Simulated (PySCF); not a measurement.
A calculated (revPBE, PySCF 2.14, cc-pVDZ-X2C, the spin-free X2C one-electron Hamiltonian (Gaussian nucleus)) atom or ion has these occupied shells.

```csv
shell,electrons,orbital energy (eV),"rms radius, mean of both spins (bohr)"
1s α,1,-145281.1,0.0131
1s β,1,-145281.0,0.0131
2s α,1,-28177.6,0.0534
2s β,1,-28177.6,0.0534
2p α,3,-22832.1,0.0517
2p β,3,-22832.1,0.0517
3s α,1,-7327.5,0.137
3s β,1,-7327.2,0.137
3p α,3,-5867.4,0.144
3p β,3,-5867.0,0.144
3d α,5,-4664.4,0.133
3d β,5,-4664.2,0.133
4s α,1,-1968.8,0.292
4s β,1,-1968.6,0.292
4p α,3,-1490.1,0.318
4p β,3,-1490.0,0.318
4d α,5,-1037.7,0.332
4d β,5,-1037.5,0.332
4f α,7,-599.61,0.323
4f β,7,-599.31,0.323
5s α,1,-459.54,0.590
5s β,1,-458.60,0.590
5p α,3,-304.42,0.666
5p β,3,-303.25,0.666
5d α,5,-150.03,0.777
5d β,5,-148.67,0.777
6s α,1,-68.718,1.29
6s β,1,-67.577,1.29
6p α,3,-32.150,1.63
6p β,3,-31.357,1.63
5f α,7,-13.524,1.15
5f β,5,-12.366,1.15
7s α,1,-6.295,3.70
7s β,1,-5.884,3.70
7p α,1,-2.321,5.34
```

Q: Name the element and its charge.

A: Md (mendelevium, neutral), in [Rn] 5f12 7s2 7p1, one real determinant (an excited configuration).
